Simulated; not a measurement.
The first iterations of a band of F2GeH2 + H4OSi (11 atoms, charge 0, multiplicity 1).

All numbers below come from RKS PBE-D4/def2-SVP.

* movable images: 7
* climbing image: yes
* spring: 5.0 eV/Å²
* optimiser: quadratic models (default)
* start path: through a guess of the saddle point
* force threshold: 0.05 eV/Å
* iteration limit: 60
* end points: relaxed

Image 0:

```xyz
11
Properties=species:S:1:pos:R:3
Ge 0.419 0.040 -0.010
H 0.602 -0.647 1.353
H 1.683 0.462 -0.792
F -0.506 1.540 0.166
F -0.488 -0.973 -1.119
O -2.180 -0.281 1.175
Si -3.342 -1.110 0.264
H -2.939 -2.553 0.279
H -4.702 -0.984 0.902
H -3.436 -0.598 -1.147
H -2.088 0.671 0.967
```

Image 8:

```xyz
11
Properties=species:S:1:pos:R:3
Ge -0.293 0.012 -0.719
H -0.420 0.306 3.273
H 1.072 0.009 -0.023
F -0.700 1.601 -1.305
F -0.311 -1.003 -2.137
O -1.579 -0.541 0.348
Si -3.153 -1.100 0.045
H -3.120 -2.551 -0.340
H -3.915 -0.926 1.324
H -3.793 -0.301 -1.056
H -0.764 0.061 2.629
```

| iteration | highest image above the first end (eV) | largest band force component (eV/Å) |
| --- | --- | --- |
| 1 | 3.845 | 16.069 |
| 2 | 2.229 | 2.182 |
| 3 | 1.735 | 1.420 |
| 4 | 1.547 | 0.823 |
| 5 | 1.280 | 1.646 |
| 6 | 1.240 | 0.934 |
| 7 | 1.245 | 0.945 |
| 8 | 1.456 | 0.682 |
| 9 | 1.613 | 0.753 |
| 10 | 1.577 | 0.680 |
| 11 | 1.562 | 0.338 |
| 12 | 1.552 | 0.447 |
| 13 | 1.539 | 0.283 |
| 14 | 1.527 | 0.269 |
| 15 | 1.512 | 0.305 |
| 16 | 1.497 | 0.272 |

Q: Does the band converge within its limit, and where does its top end?

A: The run converged. It ended after 48 iterations with the highest image 1.427 eV above the first end. The profile has 2 maxima (images 2, 4) with wells between them (image 3): this band takes more than one step, which may be the mechanism or a detour left from its start path. Neighbouring images differ by up to 1.3 eV, so the band resolves the path poorly. A vibrational analysis at the climbing image gives one clearly imaginary mode, 1217i cm⁻¹: a first-order saddle point. The orbitals stay closed-shell, which can raise the energy where a bond breaks towards radicals; this wasn't checked here.

Time of the run: 6.5 min on 4 threads of Arm Neoverse V2, with other jobs on the host, peak memory 0.19 GiB.
